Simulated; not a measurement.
The polonium ion Po30+, 54 electrons, occupied as [Kr] 4d10 4f8 (the NIST ground configuration). Method: scalar-relativistic Kohn-Sham, PBE, spin-unpolarised, spherical densities, point nucleus; computed with a radial shooting solver on a logarithmic mesh with Libxc functionals.

Radial electron density D(r) = 4 pi r^2 rho(r):

```
   r/bohr * D(r) (the largest magnitude, 160, reaches the edge; | marks zero)
0.0007777 |  *
0.0008839 |   *
 0.001005 |    *
 0.001151 |     *
 0.001308 |      *
 0.001487 |       *
  0.00169 |         *
 0.001936 |           *
   0.0022 |             *
 0.002501 |               *
 0.002865 |                 *
 0.003256 |                    *
 0.003701 |                       *
  0.00424 |                          *
 0.004819 |                             *
 0.005477 |                                *
 0.006225 |                                   *
 0.007132 |                                     *
 0.008106 |                                      *
 0.009213 |                                       *
  0.01056 |                                        *
    0.012 |                                       *
  0.01363 |                                      *
  0.01562 |                                    *
  0.01775 |                                   *
  0.02018 |                                   *
  0.02293 |                                    *
  0.02628 |                                      *
  0.02986 |                                          *
  0.03394 |                                              *
  0.03889 |                                                   *
   0.0442 |                                                      *
  0.05023 |                                                      *
  0.05755 |                                                    *
  0.06541 |                                                *
  0.07434 |                                            *
  0.08449 |                                          *
   0.0968 |                                            *
     0.11 |                                               *
    0.125 |                                                  *
   0.1433 |                                                  *
   0.1628 |                                             *
   0.1851 |                                     *
    0.212 |                             *
    0.241 |                          *
   0.2739 |                           *
   0.3113 |                             *
   0.3566 |                              *
   0.4053 |                          *
   0.4606 |                   *
   0.5278 |           *
   0.5998 |     *
   0.6817 |  *
    0.781 |*
   0.8877 *
    1.009 *
    1.147 *
    1.314 *
    1.493 *
```

D(r) has 4 maxima, at r = 0.0101, 0.0483, 0.132, 0.337 bohr, and minima at 0.0199, 0.0859, 0.247 bohr, inside which lie 1.86, 11.01, 30.00 electrons.

Time and hardware: the calculation behind this took 0.12 s on one thread (processor not recorded).
